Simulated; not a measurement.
The numbers below are computed, except where a source is named.
Trend from Rf to Hs: ionisation energy by Delta-SCF between NIST ground configurations, and size. Level of theory: Dirac Kohn-Sham, PBE, spin-unpolarised, spherical densities, point nucleus; open shells fill j = l - 1/2 first (a radial shooting solver on a logarithmic mesh with Libxc functionals).

species      configuration  configuration of the ion  IE (eV)  NIST (eV)       kind  -e(HOMO) (eV)  r at 0.001 e/bohr^3 (bohr)
Rf       [Rn] 5f14 6d2 7s2         [Rn] 5f14 6d1 7s2    5.980       6.02     theory  2.386 (6d3/2)                        4.96
Db       [Rn] 5f14 6d3 7s2         [Rn] 5f14 6d2 7s2    7.022        6.8     theory  3.186 (6d3/2)                        4.88
Sg       [Rn] 5f14 6d4 7s2         [Rn] 5f14 6d3 7s2    8.024        7.8  semi-emp.  3.964 (6d3/2)                        4.79
Bh       [Rn] 5f14 6d5 7s2         [Rn] 5f14 6d4 7s2    7.437        7.7  semi-emp.  3.403 (6d5/2)                        4.71
Hs       [Rn] 5f14 6d6 7s2         [Rn] 5f14 6d5 7s2    8.358        7.6  semi-emp.  4.122 (6d5/2)                        4.63

Reference values: NIST Atomic Spectra Database (exp. = measured, semi-emp. = semi-empirical, theory = theoretical value adopted there). Spin polarisation and multiplet splitting are left out, so open shells lie too high by an amount that depends on their filling.

Beside tabulated values, note that spin-unpolarised runs miss the spin-polarisation part of the exchange energy of open shells.

Timing: 10 timed runs behind this took 0.22 to 0.26 s of wall time each (median 0.23 s), on one thread (processor not recorded).
